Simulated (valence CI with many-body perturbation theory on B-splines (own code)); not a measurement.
# Th⁵⁶⁺: E2, M1, M2 decay

Calculated by valence CI with perturbative core correlation (CI+MBPT): six valence electrons over a frozen Dirac-Fock core [Ar] 3d10, a basis of 9 s, 9 p, 8 d, 6 f, 3 g, 1 h functions for each j, with the one-electron correlation potential Σ1 (screened to all orders), the two-electron term Σ2, the three-electron term Σ3, Breit, model QED; selected single and double excitations, second order for the rest, scaled by the run's own slope (own B-spline code, finite nucleus).

No measured spectrum was set against this ion. As an estimate, large intervals hold to a few tenths of a per cent, small ones and those within an open d or f shell to about a per cent. Among the levels kept, up to 620 cm⁻¹ of a level comes from second order outside the variational space, and about a tenth of that is noise between levels of different J, which matters for small intervals.

Lines 1 to 29 of 29 in falling wavelength, among levels below 552.48 eV, chosen from the decays that carry over 1 % of a level's rate. Wavelengths and rates use the calculated energies. Electric multipoles are in the length gauge with retardation, E1 and E2 with the static RPA response of the core. M1 uses the relativistic operator with retardation. Weak lines are less certain than strong ones. Lines between different terms over intervals too small for the method are left out, as are lines whose strength nearly cancels. The highest levels of a list are the least certain.

Levels are named by their leading jj configuration (3d3/2^4 stands for four electrons in 3d with j = 3/2), which in mixed levels can hold well under half, so a name can repeat and another be missing. Letters in brackets count levels of one name in rising energy.

```csv
λ vac (nm),Upper,Lower,Type,A (s⁻¹),Branch %
310.8,(4s^2 4p1/2^2 4p3/2 4d3/2) J=0,(4s^2 4p1/2^2 4p3/2 4d3/2) J=2,E2,3.29e-02,1.6
104.9,(4s^2 4p1/2^2 4p3/2^2) J=0,(4s^2 4p1/2^2 4p3/2^2) J=2,E2,8.64e+00,100.0
23.53,(4s^2 4p1/2^2 4p3/2 4d5/2) J=4,(4s^2 4p1/2^2 4p3/2 4d3/2) J=3,M1,8.86e+05,96.3
22.17,(4s^2 4p1/2 4p3/2^2 4d5/2) J=5,(4s^2 4p1/2 4p3/2^2 4d3/2) J=4,M1,9.89e+05,2.0
21.08,(4s^2 4p1/2 4p3/2^2 4d5/2) J=4 [b],(4s^2 4p1/2 4p3/2^2 4d3/2) J=3 [a],M1,6.10e+05,1.2
5.739,(4s^2 4p1/2^2 4p3/2 4d3/2) J=0,(4s^2 4p1/2^2 4p3/2^2) J=2,M2,2.01e+00,98.4
5.120,(4s^2 4p1/2 4p3/2^2 4d5/2) J=4 [a],(4s^2 4p1/2^2 4p3/2 4d5/2) J=3,M1,4.90e+07,29.1
4.962,(4s^2 4p1/2 4p3/2^2 4d5/2) J=4 [b],(4s^2 4p1/2^2 4p3/2 4d5/2) J=3,M1,1.20e+07,23.2
4.962,(4s^2 4p1/2 4p3/2^2 4d5/2) J=4 [b],(4s^2 4p1/2^2 4p3/2 4d5/2) J=3,E2,8.72e+05,1.7
4.922,(4s^2 4p1/2 4p3/2^2 4d5/2) J=5,(4s^2 4p1/2^2 4p3/2 4d5/2) J=3,E2,3.73e+06,7.6
4.822,(4s^2 4p1/2 4p3/2^3) J=1,(4s^2 4p1/2^2 4p3/2^2) J=0,M1,5.35e+07,24.9
4.749,(4s^2 4p1/2 4p3/2^2 4d5/2) J=4 [a],(4s^2 4p1/2^2 4p3/2 4d5/2) J=4,M1,1.13e+08,67.5
4.749,(4s^2 4p1/2 4p3/2^2 4d5/2) J=4 [a],(4s^2 4p1/2^2 4p3/2 4d5/2) J=4,E2,2.78e+06,1.7
4.718,(4s^2 4p1/2 4p3/2^3) J=2,(4s^2 4p1/2^2 4p3/2^2) J=0,E2,3.89e+06,3.2
4.706,(4s^2 4p1/2 4p3/2^2 4d5/2) J=4 [b],(4s^2 4p1/2^2 4p3/2 4d5/2) J=2,E2,6.25e+06,12.1
4.634,(4s^2 4p1/2 4p3/2^2 4d3/2) J=4,(4s^2 4p1/2^2 4p3/2 4d3/2) J=3,M1,2.79e+07,64.3
4.634,(4s^2 4p1/2 4p3/2^2 4d3/2) J=4,(4s^2 4p1/2^2 4p3/2 4d3/2) J=3,E2,1.03e+07,23.9
4.614,(4s^2 4p1/2 4p3/2^2 4d5/2) J=4 [b],(4s^2 4p1/2^2 4p3/2 4d5/2) J=4,M1,1.99e+07,38.6
4.614,(4s^2 4p1/2 4p3/2^2 4d5/2) J=4 [b],(4s^2 4p1/2^2 4p3/2 4d5/2) J=4,E2,6.56e+06,12.7
4.610,(4s^2 4p1/2 4p3/2^3) J=1,(4s^2 4p1/2^2 4p3/2^2) J=2,M1,1.48e+08,69.0
4.610,(4s^2 4p1/2 4p3/2^3) J=1,(4s^2 4p1/2^2 4p3/2^2) J=2,E2,1.10e+07,5.1
4.589,(4s^2 4p1/2^2 4p3/2 4d5/2) J=4,(4s^2 4p1/2^2 4p3/2^2) J=2,M2,3.32e+04,3.6
4.578,(4s^2 4p1/2 4p3/2^2 4d5/2) J=5,(4s^2 4p1/2^2 4p3/2 4d5/2) J=4,M1,2.90e+07,59.4
4.578,(4s^2 4p1/2 4p3/2^2 4d5/2) J=5,(4s^2 4p1/2^2 4p3/2 4d5/2) J=4,E2,9.78e+06,20.0
4.541,(4s^2 4p1/2 4p3/2^2 4d3/2) J=4,(4s^2 4p1/2^2 4p3/2 4d3/2) J=2,E2,4.68e+06,10.8
4.533,(4s^2 4p3/2^4) J=0,(4s^2 4p1/2 4p3/2^3) J=2,E2,4.83e+07,5.7
4.515,(4s^2 4p1/2 4p3/2^3) J=2,(4s^2 4p1/2^2 4p3/2^2) J=2,M1,9.05e+07,74.2
4.515,(4s^2 4p1/2 4p3/2^3) J=2,(4s^2 4p1/2^2 4p3/2^2) J=2,E2,1.64e+07,13.4
4.440,(4s^2 4p3/2^4) J=0,(4s^2 4p1/2 4p3/2^3) J=1,M1,3.78e+08,44.4
```

The run behind this took 15 min on one thread of Intel Xeon at 2.3 GHz. The host was shared, so the time is rough.
